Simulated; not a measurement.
Geometry (Å), basis def2-SVP:
```xyz
5

N     -1.05680     0.25284    -0.05705
C      0.37648     0.45508    -0.05035
O      1.00953    -0.60916     0.00889
H     -1.36052    -0.66152     0.30999
H     -1.57699     1.03442     0.32032
```

Output of a run of the program:

```
WARN dft: RAYON_NUM_THREADS=1 ignored (pool sized by the plan → 1); use --threads N
Functional definition: PBE0
integrals: 0.01 GiB planned
589 factors; their error is unknown
mean field: 0.11 GiB planned
mean field evaluation 1: about -4595.6371 eV, gradient 1.8e1 eV
mean field evaluation 2: about -4595.5443 eV, gradient 2.0e1 eV
mean field evaluation 4: about -4596.3388 eV, gradient 1.6e0 eV
mean field evaluation 8: about -4596.3422 eV, gradient 1.7e-2 eV
mean field evaluation 16: about -4596.3411 eV, gradient 3.6e-5 eV
mean field -4596.34108088 eV, -168.9124192106 hartree, gradient 3.6e-5 eV, S^2 0.000000; 0 other end points of the search recorded, 0 dependent functions left out
reference -4596.34109691 eV, -168.9124197996 hartree; 12, 12 occupied and 40, 40 virtual orbitals, 589 factors
Total energy: -4596.34109691 eV, -168.9124197996 hartree
```

Task: Write an input that produces this run.

Result: One answer among several that fit: 
Input:
```yaml
crystal:
  periodic: [false, false, false]
  atoms:
    - {symbol: N, position_ang: [-1.05680351, 0.25284490, -0.05704666]}
    - {symbol: C, position_ang: [0.37648253, 0.45507724, -0.05035200]}
    - {symbol: O, position_ang: [1.00952981, -0.60916002, 0.00889062]}
    - {symbol: H, position_ang: [-1.36052142, -0.66151563, 0.30999442]}
    - {symbol: H, position_ang: [-1.57698767, 1.03441814, 0.32031923]}
basis:
  gaussian:
    orbitals: def2-SVP
hamiltonian:
  xc: {name: PBE0}
total_charge: -1
```
